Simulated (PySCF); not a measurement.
Correlation energy of Fr⁶⁶⁺ (francium, charge +66)

[Ar] 3d3, high-spin 4F determinant. Calculation: PySCF 2.14, in an even-tempered Gaussian basis (17 s from 20 bohr⁻², ratio 2.5; 13 p from 26 bohr⁻², ratio 2.5; 7 d from 26 bohr⁻², ratio 2.5; 4 f from 92 bohr⁻², ratio 2.7; 3 g from 140 bohr⁻², ratio 2.7); scalar relativity by spin-free X2C-1e. Frozen: [Ne]; 11 electrons correlated; the 27 highest virtual orbitals of each spin left out.

```json
{"level": "CCSD", "correlation energy (mhartree)": "-508.43"}
{"level": "(T)", "correlation energy (mhartree)": "-0.84"}
{"level": "CCSD(T)", "correlation energy (mhartree)": "-509.27"}
```

Diagnostics: T1 = 0.00012, D1 = 0.0002, largest double amplitude 0.019.

Is a single reference adequate?

Yes, within this model without spin-orbit coupling: T1 lies below 0.03 and no double amplitude reaches 0.07.

At this charge the one-electron X2C treatment keeps the bare 1/r₁₂, with no two-electron picture change or Breit term. The effect here is smaller than on the frozen 1s shell; and a scalar Hamiltonian misses the large spin-orbit splitting of the p shells, which matters for ns² → np² pairs.

Spin-orbit coupling is strong in this species, so the high-spin LS determinant is a model state.

Time and hardware: the PySCF run behind this took 2.2 min (wall time) on one thread of Arm Neoverse V2. The host was shared, so the time is rough. Work shared with other runs, such as the integrals, isn't counted.
